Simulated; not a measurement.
The same ligand exchange along the group Mg, Zn, Cd.

Program: an electronic-structure code. Geometries: PBE0-D4/def2-TZVP. ΔE: electronic, gas phase. CCSD(T)/CBS adds triple-zeta CCSD(T) − MP2 to the extrapolated MP2 energy (def2 sets, frozen cores). This one scheme is used for every species. DFT in def2-TZVPP. B3LYP here is the variant with VWN-RPA as its local correlation; programs differ in this. def2 core potentials past Kr. For Cd, Mg outer-core shells are correlated without core-valence functions, which leaves a few kJ/mol of doubt a bond. Scalar relativity is left out up to krypton. Each species was taken in one conformer, which may not be the lowest.

```csv
reaction,CCSD(T)/CBS(def2) (kcal/mol)
`[CH3][Mg][NH2]` + NH₃ → `[NH2][Mg][NH2]` + CH₄,-17.3
`[CH3][Zn][NH2]` + NH₃ → `[NH2][Zn][NH2]` + CH₄,?
`[CH3][Cd][NH2]` + NH₃ → `[NH2][Cd][NH2]` + CH₄,-2.8
```

Q: Fill in the missing values. (Estimate.)

A: Computed: `[CH3][Zn][NH2]` + NH₃ → `[NH2][Zn][NH2]` + CH₄: -7.8 kcal/mol.

Largest T1 diagnostic: 0.015, for `[NH2][Zn][NH2]`.

Wall-clock times of runs on species here: PBE0-D4/def2-TZVP vibrational analysis (8 runs), 1.7 to 64 s each. They ran on 2 to 4 threads of AMD EPYC 7R13 or Arm Neoverse V2 (where recorded). Some shared hosts; development build.
